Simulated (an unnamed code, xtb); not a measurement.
**C3H5BF2S: 8 structures ranked**

8 gas-phase structures of C3H5BF2S, from a drawn sample of its isomers (lower ones may exist). Each was relaxed with GFN2-xTB; where two conformers were screened, the lower at r2SCAN-D4/def2-SVP is listed:

A. `C=C(SC)B(F)F`, a singlet
B. `CS/C=C/B(F)F`, a singlet
C. `FB(F)C[C@@H]1CS1`, a singlet
D. `FB(F)C1CSC1`, a singlet
E. `C=CSCB(F)F`, a singlet
F. `CC(=S)CB(F)F`, a singlet
G. `FB(F)[C@@H]1CCS1`, a singlet
H. `FB(F)SC1CC1`, a singlet

Problem. Estimate their order in r2SCAN-D4/def2-SVP energy at these geometries, lowest first.

Solution. Calculated order at r2SCAN-D4/def2-SVP: H (0.0), F (0.7), B (3.5), C (4.7), G (8.3), A (10.0), D (11.8), E (12.8) kcal/mol. Less than 1 kcal/mol parts H and F; D and E, so the order within those pairs means little.

Energies above the lowest of each column, in kcal/mol; the last columns are at PBE-D3(BJ)/def2-SVP geometries and were run for some of them only (a dash: not run or not comparable):

```tsv
structure	GFN2-xTB	HF/STO-3G	r2SCAN-D4/def2-SVP	PBE-D3(BJ)/def2-SVP	CCSD(T)/def2-SVP + ΔMP2/def2-TZVPP
H	0.0	4.6	0.0	0.0	1.0
F	6.9	23.4	0.7	1.1	0.0
B	13.4	17.0	3.5	3.4	1.8
C	7.9	16.3	4.7	3.1	2.2
G	6.7	0.8	8.3	6.4	5.0
A	19.9	22.9	10.0	9.4	–
D	8.2	0.0	11.8	–	–
E	21.9	26.0	12.8	–	–
```

CCSD(T)/def2-SVP + ΔMP2/def2-TZVPP puts F lowest of those it was run on, with H within 1 kcal/mol; HF/STO-3G picks D. CCSD(T)/def2-SVP + ΔMP2/def2-TZVPP orders those it was run on as F (0.0), H (1.0), B (1.8), C (2.2), G (5.0) kcal/mol. Less than 1 kcal/mol parts F and H; H and B; B and C, so the order within those pairs means little. Flexible structures stand in one conformer each, not always the lowest. Frequencies (GFN2-xTB) were run for B, C, F, G, H alone. The ΔMP2 step shifts differences by up to 4.4 kcal/mol, which makes them less sure. ΔMP2 is the change of the MP2 energy from the smaller to the larger basis.

Over these structures GFN2-xTB departs from r2SCAN-D4/def2-SVP by 4.6 kcal/mol on average once a common shift is removed. The r2SCAN-D4/def2-SVP energy: about 2.5 s on a shared host (unnamed code).

Hardware used for the timed runs behind this: 2 threads of Intel Xeon at 2.7 GHz. The machines were shared, and the unnamed code was a development build.
